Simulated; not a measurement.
Values are calculated unless marked as measured or tabulated.
Species: Au14+. Configuration: [Kr] 4d10 4f14 5s2 5p3 (the NIST ground configuration). Level of theory: Dirac Kohn-Sham, B86b exchange with PBE correlation, spin-unpolarised, spherical densities, point nucleus; open shells are shared between the two j in proportion to 2j + 1 (a radial shooting solver on a logarithmic mesh with Libxc functionals).

Normalised radial functions P(r) = r R(r) (large component), r in bohr:

r	4d3/2	4f7/2	5d5/2
0.0007295	0.0000	0.0000	0.0000
0.0009576	0.0001	0.0000	0.0000
0.001257	0.0001	0.0000	0.0000
0.00165	0.0002	0.0000	0.0000
0.002165	0.0004	0.0000	0.0001
0.002865	0.0007	0.0000	0.0002
0.003761	0.0014	0.0000	0.0003
0.004936	0.0026	0.0000	0.0007
0.006479	0.0051	0.0000	0.0015
0.008505	0.0099	0.0001	0.0032
0.01116	0.0193	0.0002	0.0067
0.01465	0.0372	0.0005	0.0136
0.01923	0.0704	0.0014	0.0269
0.02525	0.1297	0.0036	0.0515
0.03314	0.2294	0.0092	0.0939
0.04349	0.3834	0.0227	0.1610
0.05755	0.5995	0.0542	0.2573
0.07554	0.8282	0.1188	0.3612
0.09915	0.9752	0.2415	0.4293
0.1301	0.8815	0.4480	0.3859
0.1708	0.4081	0.7449	0.1633
0.2242	-0.4061	1.0892	-0.2132
0.2943	-1.2427	1.3753	-0.5591
0.3863	-1.6609	1.4730	-0.5994
0.5071	-1.4724	1.3192	-0.1928
0.6656	-0.9170	0.9740	0.4892
0.8806	-0.3808	0.5625	1.0454
1.156	-0.1025	0.2443	1.0858
1.517	-0.0155	0.0710	0.6895
1.991	-0.0011	0.0120	0.2566
2.614	0.0000	0.0010	0.0494
3.431	0.0000	0.0000	0.0041

4d3/2: eigenvalue -613.04 eV, 1 radial node at r = 0.198 bohr, <r> = 0.449 bohr, 90 % of the charge inside 0.669 bohr. 4f7/2: eigenvalue -354.53 eV, 0 radial nodes, <r> = 0.485 bohr, 90 % of the charge inside 0.770 bohr. 5d5/2 (empty): eigenvalue -238.83 eV, 2 radial nodes at r = 0.194, 0.550 bohr, <r> = 1.09 bohr, 90 % of the charge inside 1.55 bohr.

Run time: the calculation behind this took 0.2 s of wall time on one thread (processor not recorded).
